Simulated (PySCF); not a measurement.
Charge-transfer reorganisation: `O=C(O)[C@@]1(F)CC=CO1`, C$_{5}$H$_{5}$FO$_{3}$

Molfile (atoms numbered from 1):
```
C5H5FO3
     RDKit          3D

 14 14  0  0  0  0  0  0  0  0999 V2000
    2.1541    0.4032    0.8836 O   0  0  0  0  0  0  0  0  0  0  0  0
    1.7043   -0.0881   -0.1027 C   0  0  0  0  0  0  0  0  0  0  0  0
    2.4131   -0.3756   -1.1783 O   0  0  0  0  0  0  0  0  0  0  0  0
    0.2282   -0.4281   -0.2867 C   0  0  1  0  0  0  0  0  0  0  0  0
    0.1477   -1.6506   -0.8696 F   0  0  0  0  0  0  0  0  0  0  0  0
   -0.6160   -0.3879    0.9881 C   0  0  0  0  0  0  0  0  0  0  0  0
   -1.7983    0.4173    0.5315 C   0  0  0  0  0  0  0  0  0  0  0  0
   -1.5296    0.8918   -0.6736 C   0  0  0  0  0  0  0  0  0  0  0  0
   -0.3107    0.5105   -1.1593 O   0  0  0  0  0  0  0  0  0  0  0  0
    3.3275   -0.1071   -1.0214 H   0  0  0  0  0  0  0  0  0  0  0  0
   -0.0679    0.0932    1.8035 H   0  0  0  0  0  0  0  0  0  0  0  0
   -0.8580   -1.4108    1.2915 H   0  0  0  0  0  0  0  0  0  0  0  0
   -2.6986    0.5978    1.1029 H   0  0  0  0  0  0  0  0  0  0  0  0
   -2.0965    1.5354   -1.3330 H   0  0  0  0  0  0  0  0  0  0  0  0
  1  2  2  0
  2  3  1  0
  2  4  1  0
  4  5  1  6
  4  6  1  0
  6  7  1  0
  7  8  2  0
  8  9  1  0
  9  4  1  0
  3 10  1  0
  6 11  1  0
  6 12  1  0
  7 13  1  0
  8 14  1  0
M  END
```

Computed, not measured: PySCF 2.14.0, UKS BHandHLYP/def2-SV(P) four-point reorganisation energy, gas phase. Geometry: BHandHLYP/def2-SV(P).

The conformer changes in this relaxation, which adds to the reorganisation energy.

Problem. What is the inner reorganisation energy for hole transfer, with the ionisation energy?

Solution. λ = 0.571 (surface of the oxidised species) + 0.666 (surface of the starting species) = 1.237 eV. The ionisation energy is 9.20 eV vertical and 8.63 eV adiabatic without zero-point energy; at the relaxed geometry of the oxidised species the two energies differ by 7.96 eV. Largest bond changes: C8–O9 1.367 → 1.275 Å, C7–C8 1.323 → 1.401 Å, O9–C4 1.390 → 1.463 Å, C4–F5 1.357 → 1.306 Å, C6–C7 1.502 → 1.478 Å. ⟨S²⟩ of the relaxed oxidised species 0.759.

Time and hardware: the PySCF run behind this (14 atoms in its input) needed 6.2 s of wall time on one thread of AMD EPYC 7R43, with a peak memory of 0.67 GiB. The host was shared with other jobs.
